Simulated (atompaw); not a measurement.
## Scattering properties, PAW (atompaw) potential for plutonium (Pu)

atompaw 4.2.0.5 input, output lines left out:

```
Pu 94
GGA-PBESOL scalarrelativistic loggrid 2001 logderivrange -8 5 326
7 7 6 5 0 0
7 0 0
7 1 0
6 2 0
5 3 5
0 0 0
c
c
c
c
c
v
v
c
c
c
c
v
v
c
c
c
v
c
v
3
3.00 2.50 2.10 1.85
n
n
y
-0.45
n
y
-0.35
n
custom rrkj vanderbiltortho besselshape
4 0 ultrasoft
2.20
2.60
2.85
2.70
3.00
3.00
1.95
3.00
```

The phase is arctan(r·u′/u) with u = r·R(r), unwrapped; energies in Ry, scanned from -8 to 5 Ry. A pole is an energy at which the radial function vanishes at the test radius. The pseudo phase is shifted by a multiple of π to meet the all-electron one at the reference energy, and phase errors are pseudo minus all-electron; the curves can meet again beyond the range given. Levels narrower than the energy grid can be missing from the lists of poles.

```
channel  radius (bohr)  reference energy (Ry)  poles, all-electron       poles, pseudo  unbroken range about the reference energy with phases within 0.05 rad  phase error 1 Ry above the reference energy (rad)
      s           3.01                  -1.65          -5.51, 0.57  -5.51, -0.24, 1.39                                                             below -0.5                                             -0.035
      p           3.01                  -1.19          -3.34, 2.38         -3.34, 2.23                                                              below 3.5                                             -0.004
      d           3.01                  -1.67                -0.91               -0.91                                                              below 1.4                                             +0.000
      f           3.01                  -2.09          -2.02, 2.13         -2.02, 2.22                                                              below 3.6                                             -0.000
```

Phases in the d channel:

```
E (Ry)  all-electron  pseudo
 -8.00         1.438   1.438
 -7.52         1.432   1.432
 -7.04         1.426   1.426
 -6.56         1.418   1.419
 -6.08         1.410   1.410
 -5.60         1.399   1.400
 -5.12         1.387   1.387
 -4.64         1.371   1.371
 -4.16         1.349   1.349
 -3.68         1.318   1.318
 -3.20         1.268   1.268
 -2.72         1.169   1.170
 -2.24         0.862   0.863
 -1.76        -0.741  -0.741
 -1.28        -1.433  -1.433
 -0.80        -1.596  -1.596
 -0.32        -1.686  -1.686
  0.16        -1.768  -1.768
  0.64        -1.879  -1.877
  1.12        -2.102  -2.089
  1.60        -2.820  -2.732
  2.08        -3.996  -3.903
  2.56        -4.382  -4.338
  3.04        -4.524  -4.495
  3.52        -4.598  -4.574
  4.00        -4.645  -4.624
  4.48        -4.680  -4.660
  4.96        -4.708  -4.688
```

Run time: the atompaw run behind this took 22 s (wall time) on one thread (processor not recorded).
